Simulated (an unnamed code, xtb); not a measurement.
**Two structures of C5H12B2**

Structure X is `B[C@@H]1CC[C@H](B)C1`, a singlet and structure Y is a singlet given by its coordinates. Both are isolated molecules in the gas phase, relaxed with PBE-D3(BJ)/def2-SVP; the shapes shown needn't be the lowest conformers.

X (Å):

```xyz
19

C    -0.6128   -1.7178   -0.5969
C    -0.0709   -1.1307   -1.9168
C     0.9097    0.0036   -1.5179
C     1.2624   -0.2584   -0.0254
C     0.6522   -1.6398    0.3222
B    -1.0412   -3.2132   -0.5458
B     2.6276    0.1573    0.5772
H    -1.8405   -3.6221    0.2790
H    -0.4937   -4.0243   -1.2769
H    -1.3699   -1.0329   -0.1546
H     0.4725   -1.9265   -2.4692
H    -0.8841   -0.7812   -2.5841
H     1.8131   -0.0034   -2.1598
H     0.4496    1.0042   -1.6430
H     0.6907    0.5000    0.5947
H     3.2599    1.0813    0.0934
H     3.0309   -0.3522    1.6094
H     0.4290   -1.7487    1.4016
H     1.3728   -2.4440    0.0537
```

Y (Å):

```xyz
19

C     0.2002    0.0106   -1.7439
C     1.6973    0.3667   -1.7564
C     2.1285    0.4401   -0.2699
C     0.8527    0.7856    0.5310
C    -0.2898    0.1189   -0.2304
B    -0.5700   -1.3740   -2.4648
B    -0.0977   -1.3259   -0.7419
H    -1.6450   -1.0432   -2.9357
H     0.0890   -2.1988   -3.0663
H    -0.4334    0.6840   -2.3435
H     2.3008   -0.3629   -2.3318
H     1.8246    1.3537   -2.2462
H     2.9430    1.1729   -0.1038
H     2.5155   -0.5458    0.0557
H     0.6948    1.8859    0.5577
H     0.9227    0.4464    1.5853
H    -1.2945    0.5620   -0.1375
H     0.8471   -2.0426   -0.5055
H    -1.1227   -1.9188   -1.2797
```

Close contacts (Å): C1–C2 1.54, C1–C5 1.59, C1–B6 1.74, C1–B7 1.70, C2–C3 1.55, C3–C4 1.55, C4–C5 1.53, C5–B7 1.54, B6–B7 1.79, C1–H10 1.10, C2–H11 1.11, C2–H12 1.11, C3–H13 1.11, C3–H14 1.11, C4–H15 1.11, C4–H16 1.11, C5–H17 1.10, B6–H8 1.22.

Problem. Which of the two would you expect CCSD(T)/def2-SVP + ΔMP2/def2-TZVPP electronic energies to favour?

Solution. Structure Y; the calculation gives E(Y) − E(X) = −0.597 eV.

The same difference at several levels:

```tsv
level	geometry	E(Y) − E(X) (eV)	departure from the last row (eV)	job, with rough time for the two
PBE-D3(BJ)/def2-SVP	PBE-D3(BJ)/def2-SVP	−0.970	−0.373	optimisation, 2 min
HF/def2-SVP	PBE-D3(BJ)/def2-SVP	+0.275	+0.872	part of the CCSD(T) run
MP2/def2-SVP	PBE-D3(BJ)/def2-SVP	−0.743	−0.146	part of the CCSD(T) run
CCSD(T)/def2-SVP	PBE-D3(BJ)/def2-SVP	−0.603	−0.006	single point
CCSD(T)/def2-SVP + ΔMP2/def2-TZVPP	PBE-D3(BJ)/def2-SVP	−0.597		single point, 3.9 min
```

HF/def2-SVP puts the two in the other order. The largest departure from CCSD(T)/def2-SVP + ΔMP2/def2-TZVPP is that of HF/def2-SVP, 0.872 eV. No reliable frequencies are at hand for Y, so it isn't confirmed as a minimum. Levels run at GFN2-xTB geometries aren't shown. The last row adds to CCSD(T) the change of the MP2 difference between the two basis sets, here +0.006 eV.

The correlated steps freeze 7 core orbitals. Codes used: unnamed code, xtb 6.7.1; the last row on 2 threads of Arm Neoverse V1 on a shared host.
